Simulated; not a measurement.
Reactions of CH₆BFSn (`B[CH2][SnH2][F]`).

Computed with an electronic-structure code on PBE0-D4/def2-TZVP structures; ΔE is electronic, products minus reactants. CBS: MP2 limit from def2 TZ/QZ plus the TZ coupled-cluster correction, frozen cores. This one scheme is used for every species. def2 core potentials past Kr. For Sn outer-core shells are correlated without core-valence functions, which leaves a few kJ/mol of doubt a bond. Each species was taken in one conformer, which may not be the lowest.

**Question.** Order these by ΔE at CCSD(T)/CBS, lowest first. (Estimate.)
A. `B[CH2][SnH2][F]` + `NN[SiH3]` → `[NH2][SnH2][F]` + `BCN[SiH3]`
B. `B[CH2][SnH2][F]` + `FC([SiH3])S` → `BSC(F)[SiH3]` + `[CH3][SnH2][F]`
C. `B[CH2][SnH2][F]` + H₂S → `[F][SnH2][SH]` + `BC`
D. `B[CH2][SnH2][F]` + `C=CSC=O` → `BSC=O` + `C=C[CH2][SnH2][F]`
E. `B[CH2][SnH2][F]` + `Cc1ccc[nH]1` → `B[CH2][SnH2][CH3]` + `Fc1ccc[nH]1`

**Answer.** A (-88.1 kJ/mol), B (-65.1 kJ/mol), D (-56.0 kJ/mol), C (-45.9 kJ/mol), E (+133.2 kJ/mol).

Largest T1 diagnostic: 0.018, for `BSC=O`.

Wall-clock times of runs on species here: PBE0-D4/def2-TZVP vibrational analysis (13 runs), 2.9 s to 3.5 min each. They ran on 2 to 4 threads of various AMD EPYC, Arm Neoverse and Intel Xeon processors (where recorded). Some shared hosts; development build.
